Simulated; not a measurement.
`C[N]([SiH3])[AlH][F]` → `N[SiH](F)[CH2][AlH2]`  (isomerisation)

Computed with an electronic-structure code on PBE0-D4/def2-TZVP structures; ΔE is electronic, products minus reactants. CCSD(T)/CBS is the MP2 limit (def2-TZVPP, def2-QZVPP) plus CCSD(T) − MP2 in def2-TZVPP, frozen cores. DFT in def2-TZVPP. B3LYP here is the variant with VWN-RPA as its local correlation; programs differ in this. Each species was taken in one conformer, which may not be the lowest. Close contacts that the SMILES don't draw, and that count in the energies: Al···F 2.03 Å in `N[SiH](F)[CH2][AlH2]`.

CCSD(T)/CBS gives +1.9 kcal/mol.

Problem. Another level gave +5.7 kcal/mol. Which?
A. ωB97X-V/def2-TZVPP
B. PBE0/def2-TZVPP
C. B3LYP/def2-TZVPP
D. HF/def2-TZVPP

Solution. D. HF/def2-TZVPP 5.7, B3LYP 3.8, PBE0 0.2, ωB97X-V 1.4 kcal/mol.

Largest T1 diagnostic among the species: 0.012.

In def2-TZVPP, CCSD(T) changes the Hartree–Fock value by −2.6 kcal/mol (the triples alone add −0.4 kcal/mol) and MP2 changes it by −2.7 kcal/mol.

CCSD(T)/CBS has its own doubt, a few kJ/mol and more with outer-core shells, so smaller differences from it don't rank the levels.

Wall times of runs on species here (12 atoms): PBE0-D4/def2-TZVPP single point (2 runs), 1.3 to 3.5 s each; CCSD(T)/def2-TZVPP single point (2 runs), 51 s to 8.8 min each. They ran on 4 threads of AMD EPYC 9R45 or Arm Neoverse V1. The hosts were shared, so the times are rough. The program was a development build.
